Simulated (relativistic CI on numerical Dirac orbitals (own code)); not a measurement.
# Level scheme of Ts LXXII

These numbers are calculated, not measured: Dirac-Coulomb-Breit CI, KLI orbitals optimised for each configuration, model QED, unscaled Slater integrals (own radial code, finite nucleus).

Configurations in the expansion (outside the closed core [Ar] 3d10): 4s²4p⁶4d¹⁰, 4s²4p⁶4d⁹4f, 4s²4p⁵4d¹⁰4f, 4s²4p⁶4d⁹5s, 4s4p⁶4d¹⁰4f, 4s²4p⁶4d⁹5p, 4s²4p⁶4d⁹5d, 4s²4p⁵4d¹⁰5s, 4s²4p⁶4d⁹5f, 4s²4p⁶4d⁹5g, 4s²4p⁵4d¹⁰5p, 4s²4p⁶4d⁹6s, 4s²4p⁵4d¹⁰5d, 4s²4p⁶4d⁹6p, 4s4p⁶4d¹⁰5s, 4s²4p⁵4d¹⁰5f, 4s²4p⁶4d⁹6d, 4p⁶4d¹⁰4f², 4p⁶4d⁹4f³, 4p⁵4d¹⁰4f³, 4p⁶4d⁹4f²5s, 4p⁶4d⁹4f²5p, 4p⁶4d⁹4f²5d. Double excitations out of closed p, d and f shells are left out; levels of such configurations are missing from the list, as are those of other unlisted configurations, and high levels can miss mixing partners. These lack a partner that the ground configuration has and come out too high: 4s²4p⁵4d¹⁰5s, 4s²4p⁶4d⁹5f, 4s²4p⁶4d⁹5g, 4s²4p⁵4d¹⁰5p, 4s²4p⁶4d⁹6s.

```tsv
No.	Configuration	Term	J	E (Ry)	%	Landé g	jj configuration (%)
1	4s²4p⁶4d¹⁰	¹S	0	0.000	100		closed (100)
2	4s²4p⁶4d⁹4f	³P°	0	29.500	100		4d5/2^5 4f5/2 (100)
3	4s²4p⁶4d⁹4f	³P°	1	30.070	64	1.129	4d5/2^5 4f5/2 (97)
4	4s²4p⁶4d⁹4f	³H°	5	30.455	53	1.014	4d5/2^5 4f5/2 (100)
5	4s²4p⁶4d⁹4f	³D°	2	30.633	52	1.039	4d5/2^5 4f5/2 (100)
6	4s²4p⁶4d⁹4f	³F°	3	31.012	54	1.031	4d5/2^5 4f5/2 (99)
7	4s²4p⁶4d⁹4f	³G°	4	31.080	51	1.015	4d5/2^5 4f5/2 (100)
8	4s²4p⁶4d⁹4f	³H°	6	34.555	100	1.154	4d5/2^5 4f7/2 (100)
9	4s²4p⁶4d⁹4f	¹D°	2	34.736	51	1.121	4d5/2^5 4f7/2 (99)
10	4s²4p⁶4d⁹4f	³F°	4	35.304	66	1.148	4d5/2^5 4f7/2 (100)
11	4s²4p⁶4d⁹4f	³G°	5	35.543	82	1.151	4d5/2^5 4f7/2 (100)
12	4s²4p⁶4d⁹4f	³D°	3	35.638	48	1.132	4d5/2^5 4f7/2 (99)
13	4s²4p⁶4d⁹4f	³D°	1	37.320	45	0.909	4d5/2^5 4f7/2 (86)
14	4s²4p⁶4d⁹4f	³H°	4	44.004	83	0.822	4d3/2^3 4d5/2^6 4f5/2 (100)
15	4s²4p⁶4d⁹4f	³F°	2	44.351	53	0.850	4d3/2^3 4d5/2^6 4f5/2 (100)
16	4s²4p⁶4d⁹4f	³G°	3	45.071	69	0.823	4d3/2^3 4d5/2^6 4f5/2 (100)
17	4s²4p⁶4d⁹4f	¹P°	1	48.047	73	0.925	4d3/2^3 4d5/2^6 4f5/2 (89)
18	4s²4p⁶4d⁹4f	³P°	2	48.151	49	1.273	4d3/2^3 4d5/2^6 4f7/2 (99)
19	4s²4p⁶4d⁹4f	³H°	5	48.596	46	1.028	4d3/2^3 4d5/2^6 4f7/2 (100)
20	4s²4p⁶4d⁹4f	³F°	3	49.033	42	1.128	4d3/2^3 4d5/2^6 4f7/2 (100)
21	4s²4p⁶4d⁹4f	³G°	4	49.184	47	1.062	4d3/2^3 4d5/2^6 4f7/2 (100)
22	4s²4p⁵4d¹⁰4f	³D	1	72.289	100	0.487	4p3/2^3 4f5/2 (100)
23	4s²4p⁵4d¹⁰4f	³G	4	72.940	54	1.022	4p3/2^3 4f5/2 (100)
24	4s²4p⁵4d¹⁰4f	³D	2	73.094	51	0.921	4p3/2^3 4f5/2 (98)
25	4s²4p⁵4d¹⁰4f	³F	3	73.410	51	0.985	4p3/2^3 4f5/2 (100)
26	4s²4p⁵4d¹⁰4f	³G	5	77.014	100	1.187	4p3/2^3 4f7/2 (100)
27	4s²4p⁵4d¹⁰4f	¹F	3	77.488	44	1.128	4p3/2^3 4f7/2 (100)
28	4s²4p⁵4d¹⁰4f	³F	4	77.950	71	1.167	4p3/2^3 4f7/2 (100)
29	4s²4p⁵4d¹⁰4f	¹D	2	78.026	62	0.999	4p3/2^3 4f7/2 (98)
30	4s²4p⁶4d⁹5s	³D	3	97.897	100	1.320	4d5/2^5 5s (100)
31	4s²4p⁶4d⁹5s	¹D	2	98.094	59	1.054	4d5/2^5 5s (100)
32	4s²4p⁶4d⁹5p	³P°	2	106.808	49	1.279	4d5/2^5 5p1/2 (100)
33	4s²4p⁶4d⁹5p	³F°	3	106.923	45	1.097	4d5/2^5 5p1/2 (100)
34	4s²4p⁶4d⁹5s	³D	1	111.684	100	0.483	4d3/2^3 4d5/2^6 5s (100)
35	4s²4p⁶4d⁹5s	³D	2	111.807	59	1.084	4d3/2^3 4d5/2^6 5s (100)
36	4s²4p⁶4d⁹5p	³F°	2	120.603	75	0.750	4d3/2^3 4d5/2^6 5p1/2 (100)
37	4s²4p⁶4d⁹5p	³D°	1	120.949	50	0.822	4d3/2^3 4d5/2^6 5p1/2 (100)
38	4s²4p⁵4d¹⁰5s	³P°	2	139.950	91	1.458	4p3/2^3 5s (91)
39	4s²4p⁵4d¹⁰5s	¹P°	1	140.136	57	1.148	4p3/2^3 5s (87)
40	4s²4p⁶4d⁹5p	³F°	4	142.440	100	1.239	4d5/2^5 5p3/2 (100)
41	4s²4p⁶4d⁹5p	³D°	3	142.880	71	1.227	4d5/2^5 5p3/2 (100)
42	4s²4p⁶4d⁹5p	¹D°	2	142.897	43	1.224	4d5/2^5 5p3/2 (91)
43	4s²4p⁶4d⁹5p	¹P°	1	143.091	52	1.097	4d5/2^5 5p3/2 (87)
44	4s²4p⁵4d¹⁰5p	³P	1	148.843	48	1.498	4p3/2^3 5p1/2 (96)
45	4s²4p⁵4d¹⁰5p	³D	2	149.157	49	1.152	4p3/2^3 5p1/2 (98)
46	4s²4p⁶4d⁹5d	³G	4	155.709	51	1.036	4d5/2^5 5d3/2 (100)
47	4s²4p⁶4d⁹5d	³P	1	155.724	47	1.514	4d5/2^5 5d3/2 (96)
48	4s²4p⁶4d⁹5p	³P°	0	155.972	100		4d3/2^3 4d5/2^6 5p3/2 (100)
49	4s²4p⁶4d⁹5d	³D	2	155.975	49	1.163	4d5/2^5 5d3/2 (98)
50	4s²4p⁶4d⁹5d	³F	3	156.026	49	1.073	4d5/2^5 5d3/2 (100)
51	4s²4p⁶4d⁹5p	³P°	1	156.351	51	1.038	4d3/2^3 4d5/2^6 5p3/2 (100)
52	4s²4p⁶4d⁹5p	³F°	3	156.360	53	1.055	4d3/2^3 4d5/2^6 5p3/2 (100)
53	4s²4p⁶4d⁹5p	³D°	2	156.613	53	1.055	4d3/2^3 4d5/2^6 5p3/2 (100)
54	4s²4p⁵4d¹⁰4f	³G	3	156.651	73	0.812	4p1/2 4p3/2^4 4f5/2 (100)
55	4s²4p⁵4d¹⁰4f	³F	2	157.616	44	0.876	4p1/2 4p3/2^4 4f5/2 (100)
56	4s²4p⁵4d¹⁰4f	³D	3	161.069	53	1.189	4p1/2 4p3/2^4 4f7/2 (99)
57	4s²4p⁵4d¹⁰4f	³G	4	161.347	41	1.070	4p1/2 4p3/2^4 4f7/2 (100)
58	4s²4p⁶4d⁹5d	¹P	1	161.557	56	1.171	4d5/2^5 5d5/2 (99)
59	4s²4p⁶4d⁹5d	³G	5	161.712	100	1.190	4d5/2^5 5d5/2 (100)
60	4s²4p⁶4d⁹5d	³D	3	162.026	61	1.187	4d5/2^5 5d5/2 (99)
61	4s²4p⁶4d⁹5d	¹D	2	162.062	48	1.184	4d5/2^5 5d5/2 (100)
62	4s²4p⁶4d⁹5d	³F	4	162.168	80	1.191	4d5/2^5 5d5/2 (100)
63	4s²4p⁶4d⁹5d	³P	0	163.703	66		4d5/2^5 5d5/2 (93)
64	4s²4p⁶4d⁹5d	³D	1	169.474	54	0.797	4d3/2^3 4d5/2^6 5d3/2 (100)
65	4s²4p⁶4d⁹5d	³G	3	169.481	82	0.787	4d3/2^3 4d5/2^6 5d3/2 (100)
66	4s²4p⁶4d⁹5d	³F	2	169.912	66	0.789	4d3/2^3 4d5/2^6 5d3/2 (100)
67	4s²4p⁶4d⁹5d	¹S	0	171.620	65		4d3/2^3 4d5/2^6 5d3/2 (92)
68	4s²4p⁶4d⁹5d	³P	1	175.386	51	1.467	4d3/2^3 4d5/2^6 5d5/2 (100)
69	4s4p⁶4d¹⁰4f	³F°	2	175.463	100	0.655	4s 4f5/2 (100)
70	4s²4p⁶4d⁹5d	³G	4	175.639	49	1.041	4d3/2^3 4d5/2^6 5d5/2 (100)
```

Energies count from the lowest computed level; ° marks odd parity. Filled j subshells are mostly left out of the jj labels.

The mean weight of the leading LS term, summed over parents, in these 70 levels is 64 %, and that of the leading jj configuration (from the same eigenvectors) 98 %, so jj coupling describes them better and the LS labels are nominal.

At this charge energies of transitions that change n are usually good to better than 1 %, and those within a shell (Δn = 0) to a few per cent.

LS names give the leading component of a level, which can be under half, so a name can repeat, a term be missing and a line seem to break the LS rules.

Timing: the calculation behind this needed 3.9 s of wall time on one thread of AMD EPYC 7B13 (Zen 3). The host was shared with other jobs, which can slow a run.
